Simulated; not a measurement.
Es42+, 57 electrons, occupied as [Kr] 4d10 4f11 (the NIST ground configuration). All-electron calculation, Dirac Kohn-Sham, LB94 model potential, spin-unpolarised, spherical densities, finite nucleus; open shells fill j = l - 1/2 first; Fermi nuclear charge, rms radius 5.85 fm (estimated from 0.836 A^(1/3) + 0.57 fm). Program: a radial shooting solver on a logarithmic mesh with Libxc functionals.

Normalised radial functions P(r) = r R(r) (large component), r in bohr:

| r | 4s1/2 | 4d5/2 | 4f7/2 |
|---|---|---|---|
| 0.0008493 | 0.3435 | 0.0000 | 0.0000 |
| 0.001097 | 0.3977 | 0.0001 | 0.0000 |
| 0.001417 | 0.4554 | 0.0001 | 0.0000 |
| 0.001831 | 0.5142 | 0.0003 | 0.0000 |
| 0.002365 | 0.5697 | 0.0006 | 0.0000 |
| 0.003055 | 0.6152 | 0.0012 | 0.0000 |
| 0.003914 | 0.6401 | 0.0023 | 0.0000 |
| 0.005056 | 0.6328 | 0.0048 | 0.0000 |
| 0.006531 | 0.5749 | 0.0096 | 0.0001 |
| 0.008437 | 0.4480 | 0.0190 | 0.0003 |
| 0.0109 | 0.2376 | 0.0369 | 0.0008 |
| 0.01408 | -0.0576 | 0.0703 | 0.0020 |
| 0.01819 | -0.4099 | 0.1298 | 0.0049 |
| 0.02349 | -0.7466 | 0.2308 | 0.0119 |
| 0.03035 | -0.9430 | 0.3907 | 0.0279 |
| 0.0392 | -0.8460 | 0.6198 | 0.0630 |
| 0.05063 | -0.3545 | 0.9015 | 0.1351 |
| 0.06541 | 0.4479 | 1.1630 | 0.2725 |
| 0.08449 | 1.1903 | 1.2563 | 0.5089 |
| 0.1091 | 1.3129 | 0.9891 | 0.8663 |
| 0.141 | 0.4710 | 0.2485 | 1.3169 |
| 0.1821 | -0.9892 | -0.8163 | 1.7448 |
| 0.2334 | -2.0795 | -1.7203 | 1.9630 |
| 0.3015 | -2.1502 | -2.0343 | 1.8399 |
| 0.3894 | -1.3671 | -1.6140 | 1.3726 |
| 0.503 | -0.5357 | -0.8604 | 0.7659 |
| 0.6498 | -0.1193 | -0.2870 | 0.2911 |
| 0.8394 | -0.0132 | -0.0532 | 0.0666 |
| 1.084 | -0.0006 | -0.0047 | 0.0078 |
| 1.401 | 0.0000 | -0.0002 | 0.0004 |

4s1/2: eigenvalue -3346.0 eV, 3 radial nodes at r = 0.0135, 0.0571, 0.154 bohr, <r> = 0.278 bohr, 90 % of the charge inside 0.398 bohr. 4d5/2: eigenvalue -2432.0 eV, 1 radial node at r = 0.150 bohr, <r> = 0.310 bohr, 90 % of the charge inside 0.455 bohr. 4f7/2: eigenvalue -2040.5 eV, 0 radial nodes, <r> = 0.291 bohr, 90 % of the charge inside 0.439 bohr.

Run time: the run behind this took 0.16 s (wall time) on one thread (processor not recorded).
